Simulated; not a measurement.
One geometry of ReCp(CO)2(NHMe2) (C₉H₁₂NO₂Re), several levels of theory.

```yaml
crystal:
  periodic: [false, false, false]
  atoms:
    - {symbol: Re, position_ang: [0.564907, 0.411764, 0.213064]}
    - {symbol: C, position_ang: [-0.562807, -0.310704, 2.158999]}
    - {symbol: C, position_ang: [-0.854092, 1.077666, 1.957696]}
    - {symbol: C, position_ang: [0.408553, 1.787555, 1.987000]}
    - {symbol: C, position_ang: [1.453656, 0.831371, 2.241403]}
    - {symbol: C, position_ang: [0.843238, -0.476304, 2.368275]}
    - {symbol: H, position_ang: [-1.305129, -1.120713, 2.181876]}
    - {symbol: H, position_ang: [-1.847043, 1.523365, 1.829089]}
    - {symbol: H, position_ang: [0.537541, 2.873279, 1.905814]}
    - {symbol: H, position_ang: [2.515623, 1.061912, 2.386317]}
    - {symbol: H, position_ang: [1.360543, -1.414555, 2.599049]}
    - {symbol: C, position_ang: [2.251080, -0.007665, -0.554692]}
    - {symbol: O, position_ang: [3.345323, -0.244097, -0.930513]}
    - {symbol: C, position_ang: [0.330524, 1.811191, -1.051376]}
    - {symbol: O, position_ang: [0.176799, 2.745770, -1.756746]}
    - {symbol: N, position_ang: [-0.509812, -1.031662, -1.124050]}
    - {symbol: C, position_ang: [0.048386, -1.178105, -2.487219]}
    - {symbol: C, position_ang: [-1.963434, -0.761112, -1.184226]}
    - {symbol: H, position_ang: [-0.380352, -1.936179, -0.648760]}
    - {symbol: H, position_ang: [1.106938, -1.485323, -2.422294]}
    - {symbol: H, position_ang: [0.005977, -0.197448, -2.996879]}
    - {symbol: H, position_ang: [-0.526404, -1.924924, -3.080025]}
    - {symbol: H, position_ang: [-2.499445, -1.539145, -1.773838]}
    - {symbol: H, position_ang: [-2.378940, -0.722309, -0.161363]}
    - {symbol: H, position_ang: [-2.121631, 0.226352, -1.656591]}
basis:
  gaussian: {orbitals: def2-SVP, initial_orbitals: start.molden}
hamiltonian: {xc: pbe}
correlation: {method: rpa}
scf: {omitted_lower_state_checks: [starts]}
```

The file start.molden holds the orbitals of an earlier run on this structure, at another level or in another basis.

```sh
$ dft run in.yaml --threads 4 --pin off --events-out ev --progress --plain --max-ram 9574MiB
```

It prints (some lines left out):

```
Functional definition: PBE
2648 factors; integrals over basis functions are off by at most 1.5e-3 eV
mean field evaluation 1: about -17217.0551 eV, gradient 2.6e1 eV
mean field evaluation 2: about -17217.7337 eV, gradient 8.5e-1 eV
mean field evaluation 4: about -17217.7235 eV, gradient 3.4e-3 eV
mean field -17217.72351804 eV, -632.7396686960 hartree, gradient 4.1e-6 eV, S^2 0.000000; 0 other end points of the search recorded, 0 dependent functions left out
12 core orbitals not correlated: weight in the atoms' cores, before any rotation towards them, 1.000 or more for the frozen orbitals, at most 0.000 for the correlated occupied ones
reference -17114.79372933 eV, -628.9570687290 hartree; 40, 40 occupied and 208, 208 virtual orbitals, 2648 factors
Total energy: -17203.76744571 eV, -632.2267924976 hartree
Checks for a lower state left out: starts
```

It took 25 s on 4 threads of AMD EPYC 7R43 on a shared host, peak host memory 1.3 GiB.

The first input with `correlation: {method: mp2}`, `output: {orbitals: {seedname: orbitals}}` and without the key `hamiltonian` (abridged; 14 s):

```
Functional definition: HF
mean field -17118.36797436 eV, -629.0884198113 hartree, gradient 2.0e-6 eV, S^2 0.000000
12 core orbitals not correlated: weight in the atoms' cores, before any rotation towards them, 1.000 or more for the frozen orbitals, at most 0.000 for the correlated occupied ones
second order -60.42472813 eV of doubles, -0.00000000 eV of singles
Total energy: -17178.79270249 eV, -631.3089876127 hartree
Checks for a lower state left out: starts
```

The first input with `hamiltonian: {xc: pbe, dispersion: d4}`, `output: {orbitals: {seedname: orbitals}}` and without the key `correlation` (abridged; 8 s):

```
Functional definition: PBE
mean field -17217.72359012 eV, -632.7396713448 hartree, gradient 1.4e-5 eV, S^2 0.000000
Total energy: -17218.59422791 eV, -632.7716666932 hartree
Checks for a lower state left out: starts
```

As the first input, with `hamiltonian: {xc: pbe0, dispersion: d4}`, `output: {orbitals: {seedname: orbitals}}` and without the key `correlation` (abridged; 14 s):

```
Functional definition: PBE0
mean field -17216.78979875 eV, -632.7053551448 hartree, gradient 1.3e-5 eV, S^2 0.000000
Total energy: -17217.54528853 eV, -632.7331188821 hartree
Checks for a lower state left out: starts
```

The first input with `gaussian: {orbitals: def2-TZVP, initial_orbitals: start.molden}`, `hamiltonian: {xc: pbe, dispersion: d4}`, `output: {forces: true, orbitals: {seedname: orbitals}}` and without the key `correlation` (abridged; 23 s):

```
Functional definition: PBE
mean field -17234.90995005 eV, -633.3712584229 hartree, gradient 1.6e-5 eV, S^2 0.000000
Total energy: -17235.78059098 eV, -633.4032538868 hartree
Atom 0 force     0.043173     0.016269    -0.026333 eV/Å
Atom 1 force    -0.038430    -0.043547    -0.030684 eV/Å
Atom 2 force    -0.057136     0.001832    -0.044584 eV/Å
Atom 3 force     0.009148     0.114919    -0.002417 eV/Å
Atom 4 force     0.112499     0.015359     0.021616 eV/Å
Atom 5 force     0.027822    -0.057358    -0.028936 eV/Å
Atom 6 force     0.226462     0.246743    -0.017542 eV/Å
Atom 7 force     0.309257    -0.139614     0.027998 eV/Å
Atom 8 force    -0.038663    -0.348816     0.015412 eV/Å
Atom 9 force    -0.339960    -0.073311    -0.059583 eV/Å
Atom 10 force    -0.161496     0.289347    -0.084139 eV/Å
Atom 11 force     0.178342    -0.018823    -0.011176 eV/Å
Atom 12 force    -0.303452     0.065520     0.083498 eV/Å
Atom 13 force    -0.022347     0.165512    -0.066642 eV/Å
Atom 14 force     0.051237    -0.257592     0.173237 eV/Å
Atom 15 force     0.094811    -0.138972     0.232827 eV/Å
Atom 16 force     0.128011     0.010014    -0.335287 eV/Å
Atom 17 force    -0.348690     0.084592    -0.048771 eV/Å
Atom 18 force    -0.041340     0.177696    -0.116553 eV/Å
Atom 19 force    -0.291645     0.071217     0.004350 eV/Å
Atom 20 force    -0.008252    -0.257107     0.150668 eV/Å
Atom 21 force     0.130203     0.185109     0.169537 eV/Å
Atom 22 force     0.151713     0.184562     0.142392 eV/Å
Atom 23 force     0.125344    -0.027320    -0.261175 eV/Å
Atom 24 force     0.063387    -0.266229     0.112286 eV/Å
Dipole moment:    -0.895590    -0.853397     0.213666 e Å
Checks for a lower state left out: starts
```

Geometry: PBE-D4/def2-SVP.

In the def2 sets Re takes a core potential; there is no spin–orbit coupling. Correlated methods freeze 12 core orbitals; core or outer-core shells of Re are correlated, in sets that lack core-valence functions.
